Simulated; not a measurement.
Values are calculated unless marked as measured or tabulated.
Correlation energies from several functionals, in hartree. Species: Re+ [Xe] 4f14 5d5 6s1; Cn [Rn] 5f14 6d10 7s2; N4+ [He] 2s1; Yb [Xe] 4f14 6s2. Level of theory: non-relativistic Kohn-Sham, exchange-only B88, spin-polarised, spherical densities, point nucleus (a radial shooting solver on a logarithmic mesh with Libxc functionals). Every spin shell is full or empty, so the densities are truly spherical. Functionals are evaluated on that one density, not self-consistently.

functional,Re+,Cn,N4+,Yb
PW92,-7.6067,-12.202,-0.21464,-7.1073
VWN5,-7.6390,-12.248,-0.21566,-7.1369
Wigner,-3.8527,-6.0858,-0.11381,-3.7641
Chachiyo,-7.5186,-12.082,-0.21101,-7.0254
PBE,-4.4425,-7.4172,-0.056946,-4.1245
PBEsol,-4.9807,-8.2393,-0.073755,-4.6328
P86,-4.9915,-8.2915,-0.065784,-4.6508
PW91,-4.7727,-7.9217,-0.069521,-4.4324
AM05,-7.1634,-11.578,-0.18787,-6.6740
OP (B88),-3.8536,-6.1723,-0.078151,-3.6456
TPSS,-4.4346,-7.4124,-0.055148,-4.1251
revTPSS,-4.4717,-7.4645,-0.057679,-4.1653
SCAN,-4.4929,-7.4734,-0.055944,-4.1954
r2SCAN,-4.5093,-7.4734,-0.056044,-4.2140
B95,-5.4991,-9.2830,-0.077230,-5.1130

Run times: 4 timed runs behind this needed 0.12 to 0.58 s of wall time each, on one thread (processor not recorded).
